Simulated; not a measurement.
Geometry optimisation, RKS PBE0-D4/6-31G*.

The input (input.yaml):

```yaml
crystal:
  periodic: [false, false, false]
  atoms:
    - { symbol: F, position_ang: [-1.5126, -1.4416, 0.1891] }
    - { symbol: C, position_ang: [-1.4314, -0.0858, 0.4599] }
    - { symbol: Cl, position_ang: [-2.8061, 0.7621, 1.1162] }
    - { symbol: C, position_ang: [-0.2009, 0.5591, 0.2228] }
    - { symbol: Si, position_ang: [1.2185, -0.2277, -0.4915] }
    - { symbol: H, position_ang: [-0.1709, 1.6178, 0.4533] }
    - { symbol: H, position_ang: [2.3126, 0.8042, -0.578] }
    - { symbol: H, position_ang: [1.7372, -1.2967, 0.3982] }
    - { symbol: H, position_ang: [0.9421, -0.7376, -1.7871] }
basis:
  gaussian: { orbitals: "6-31G*" }
hamiltonian:
  xc: pbe0
  dispersion: d4
relax:
  f_tol: 0.015
  max_steps: 40
```

Launched with:

```bash
$ dft run input.yaml --threads 1 --pin off --max-ram 2048MiB --backend cpu --events-out ev --progress --plain --runs-dir out
```

Question: Where does it end, and by what steps?

Answer: The run converged. After 5 steps the energy has fallen by 0.536 eV; Cl3 moved furthest, 0.14 Å.

| step | energy less start (eV) | largest force component (eV/Å) | accepted |
| --- | --- | --- | --- |
| 0 | 0.0000 | 5.053 | yes |
| 1 | -0.4566 | 1.755 | yes |
| 2 | -0.4204 | 1.533 | no |
| 3 | -0.5234 | 0.452 | yes |
| 4 | -0.5362 | 0.050 | yes |
| 5 | -0.5365 | 0.013 | yes |

```xyz
9
Properties=species:S:1:pos:R:3
F -1.525 -1.323 0.171
C -1.377 -0.034 0.456
Cl -2.826 0.626 1.112
C -0.241 0.618 0.244
Si 1.257 -0.236 -0.480
H -0.219 1.670 0.511
H 2.334 0.779 -0.628
H 1.736 -1.327 0.412
H 0.950 -0.821 -1.814
```

The run took 96 s on 1 CPU thread of a shared host.
